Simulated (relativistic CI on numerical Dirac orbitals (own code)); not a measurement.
Fm³⁺: O4,5 absorption edge

Computed with this model: Dirac-Coulomb-Breit CI, orbitals from a KLI potential per configuration, model QED (radiative potential, 1s self-energy scaled to tabulated hydrogen-like ionisation energies), multiplet model of core-to-valence dipole absorption, unscaled Slater integrals; configurations [Rn] 5f11 → [Xe] 4f14 5d9 5f12 6s2 6p6; 10 K; Lorentzian 0.6 eV and Gaussian 0.3 eV FWHM. Energies are those of the free ion, without screening or charge transfer. The branching ratio is the share of the lower-energy edge in the whole absorption, uncertain by about 0.02 where the edges overlap. S is read from ⟨S²⟩ = S(S + 1).

Field parameters in Wybourne normalisation. The field is a parameter set, without covalency.

free ion: ground-state S = 1.44, centroid 140.79 eV. Peaks (eV, height): 131.7 (8), 134.6 (47), 135.9 (45), 139.1 (39), 142.2 (55), 145.5 (100).

D3d, B20 = 650, B40 = 3250, B43 = 1670, B60 = 1930, B63 = 940, B66 = 1650 cm⁻¹: ground-state S = 1.44, centroid 140.82 eV. Peaks (eV, height): 131.8 (8), 134.7 (48), 136.0 (46), 139.2 (40), 142.2 (58), 145.6 (100).

D3h, B20 = 2200, B40 = -380, B60 = -2140, B66 = 420 cm⁻¹: ground-state S = 1.44, centroid 140.81 eV. Peaks (eV, height): 131.8 (8), 134.6 (47), 136.0 (45), 139.2 (39), 142.2 (56), 145.6 (100).

Strongest unbroadened transitions for D3h, B20 = 2200, B40 = -380, B60 = -2140, B66 = 420 cm⁻¹:

| Energy (eV) | Relative strength |
| --- | --- |
| 134.60 | 43.7 |
| 134.61 | 37.5 |
| 134.63 | 21.6 |
| 135.94 | 13.3 |
| 135.96 | 28.4 |
| 135.99 | 30.0 |
| 136.01 | 27.0 |
| 139.08 | 14.6 |
| 139.10 | 13.4 |
| 139.18 | 40.5 |
| 139.19 | 16.1 |
| 142.02 | 9.1 |
| 142.20 | 84.8 |
| 142.21 | 21.8 |
| 145.56 | 31.1 |
| 145.58 | 100.0 |
| 145.60 | 91.4 |
| 145.62 | 9.8 |
